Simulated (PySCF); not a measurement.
Consider `B1C=CC=C1` (C4H5B). Non-hydrogen atoms are numbered in `[BH:1]1[CH:2]=[CH:3][CH:4]=[CH:5]1`.

Energies: PBE0-D3(BJ)/ma-def2-TZVP (PySCF, density fitting, integration grid level 2) on PBE0-D3(BJ)/ma-def2-SVP structures. Thermal corrections: GFN2-xTB frequencies, unscaled, ideal gas at 298.15 K and 1 bar, quasi-RRHO entropy. These were taken at the GFN2-xTB minima.

(1) What are the vertical and the adiabatic ionisation energy for forming the radical cation?

(2) Where does the unpaired spin of the relaxed radical cation sit?

(3) What are the vertical and the adiabatic electron affinity for forming the radical anion?

(4) Where does the unpaired spin of the relaxed radical anion sit?

(5) How far is −ε(HOMO) from the vertical value by ΔSCF?

Answers

(1) 8.71 eV vertical and 8.43 eV adiabatic, the latter with zero-point energy.

(2) C5 (alkene carbon) 0.44, C2 (alkene carbon) 0.44, C3 (alkene carbon) 0.09, C4 (alkene carbon) 0.09 (intrinsic atomic orbital populations).

(3) 1.10 eV vertical and 1.28 eV adiabatic, the latter with zero-point energy.

(4) B1 (boron) 0.50, C4 (alkene carbon) 0.20, C3 (alkene carbon) 0.20 (intrinsic atomic orbital populations).

(5) −ε(HOMO) = 6.64 eV, which is 2.07 eV below the ΔSCF value.

Run time: the PySCF run behind this (10 atoms in its input) took 2.3 min (wall time) on one thread of Arm Neoverse V1, with a peak memory of 0.63 GiB. The host was shared with other jobs, which can slow a run.
